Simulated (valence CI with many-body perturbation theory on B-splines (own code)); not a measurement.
Pa⁸⁵⁺: what each term of the Hamiltonian does

Computed by valence CI with perturbative core correlation (CI+MBPT): four valence electrons over a frozen Dirac-Fock core [He], radial functions for each j: 11 s, 11 p, 9 d, 7 f, 5 g, 2 h, 1 i, with the one-electron correlation potential Σ1, the two-electron term Σ2, the three-electron term Σ3, Breit, model QED; selected CI, second order for the rest (own B-spline code, finite nucleus).

No measured spectrum was set against this ion. As an estimate, large intervals hold to a few tenths of a per cent, small ones and those within an open d or f shell to about a per cent. Among the levels kept, up to 310 cm⁻¹ of a level comes from second order outside the variational space, and about a tenth of that is noise between levels of different J, which matters for small intervals.

Each rung adds one term. CI alone is the Dirac-Coulomb CI over the frozen core; QED comes last and gives the full result, which names the levels. Energies are above (2s^2 2p1/2^2) J=0 on the same rung, in × 10³ cm⁻¹.

Levels are named by their leading jj configuration (3d3/2^4 stands for four electrons in 3d with j = 3/2), which in mixed levels can hold well under half, so a name can repeat and another be missing. Letters in brackets count levels of one name in rising energy.

```tsv
Level	CI alone
(2s^2 2p1/2 2p3/2) J=1	30879
(2s^2 2p1/2 2p3/2) J=2	31141
(2s 2p1/2^2 2p3/2) J=2	34455
(2s 2p1/2^2 2p3/2) J=1	35350
(2s^2 2p3/2^2) J=2	62298
(2s^2 2p3/2^2) J=0	62851
(2s 2p1/2 2p3/2^2) J=2 [a]	65015
(2s 2p1/2 2p3/2^2) J=3	65595
(2s 2p1/2 2p3/2^2) J=0	66047
(2s 2p1/2 2p3/2^2) J=1 [a]	66382
(2s 2p1/2 2p3/2^2) J=2 [b]	66541
(2s 2p1/2 2p3/2^2) J=1 [b]	66472
(2p1/2^2 2p3/2^2) J=2	70174
(2p1/2^2 2p3/2^2) J=0	70740
(2s 2p3/2^3) J=2	97030
(2s 2p3/2^3) J=1	97920
```

What do these energies become with core correlation, Breit and QED?

(2s^2 2p1/2 2p3/2) J=1 30482 (-396.83); (2s^2 2p1/2 2p3/2) J=2 30617 (-523.69); (2s 2p1/2^2 2p3/2) J=2 33976 (-478.25); (2s 2p1/2^2 2p3/2) J=1 34926 (-423.77); (2s^2 2p3/2^2) J=2 61480 (-818.47); (2s^2 2p3/2^2) J=0 62174 (-677.27); (2s 2p1/2 2p3/2^2) J=2 [a] 64189 (-825.88); (2s 2p1/2 2p3/2^2) J=3 64562 (-1032.2); (2s 2p1/2 2p3/2^2) J=0 65335 (-711.49); (2s 2p1/2 2p3/2^2) J=1 [a] 65574 (-807.92); (2s 2p1/2 2p3/2^2) J=2 [b] 65616 (-925.51); (2s 2p1/2 2p3/2^2) J=1 [b] 65671 (-800.50); (2p1/2^2 2p3/2^2) J=2 69309 (-865.39); (2p1/2^2 2p3/2^2) J=0 70018 (-722.17); (2s 2p3/2^3) J=2 95838 (-1191.7); (2s 2p3/2^3) J=1 96780 (-1139.9).

How does the ionisation energy move along the ladder, and which term matters most?

CI alone 30320, + Σ1 30321, + Σ2 30321, + Σ3 30321, + Breit 30235, + QED 30231 eV. The largest step is Breit, -86 eV. NIST lists 30230 ± 220 eV (theoretical).

The calculation behind this took 3.1 min of wall time on one thread of Arm Neoverse V2. The host was shared with other jobs.
